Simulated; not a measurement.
Values are calculated unless marked as measured or tabulated.
Polarisability of the nickel ion Ni2+, [Ar] 3d8, at imaginary frequency. Code: a radial shooting solver on a logarithmic mesh with Libxc functionals. Model: non-relativistic Kohn-Sham, exchange-only LDA, spin-polarised, spherical densities, point nucleus; open shells are filled with parallel spins first. Response by self-consistent Sternheimer equations with the Hartree and adiabatic exchange-only LDA kernel.

| w (hartree) | alpha1(iw) (bohr^3) |
|---|---|
| 0.00266 | 3.596 |
| 0.0143 | 3.594 |
| 0.0360 | 3.586 |
| 0.0697 | 3.561 |
| 0.118 | 3.499 |
| 0.186 | 3.371 |
| 0.280 | 3.146 |
| 0.413 | 2.808 |
| 0.605 | 2.377 |
| 0.892 | 1.900 |
| 1.35 | 1.412 |
| 2.12 | 0.9420 |
| 3.59 | 0.5251 |
| 6.94 | 0.2144 |
| 17.5 | 0.04860 |

Static values: alpha1 = 3.596 bohr^3 (0.5329 angstrom^3; uncoupled 4.563). C6 = 10.15, triple-dipole C9 = 23.87 atomic units. One-pole (London) frequency 4 C6 / (3 alpha1^2) = 1.046 hartree, against 0.958 for minus the highest occupied eigenvalue. The dipole shielding factor is 0.929, as the force sum rule N/Z = 0.929 demands.

Timing: the calculation behind this took 0.71 s (wall time) on one thread (processor not recorded).
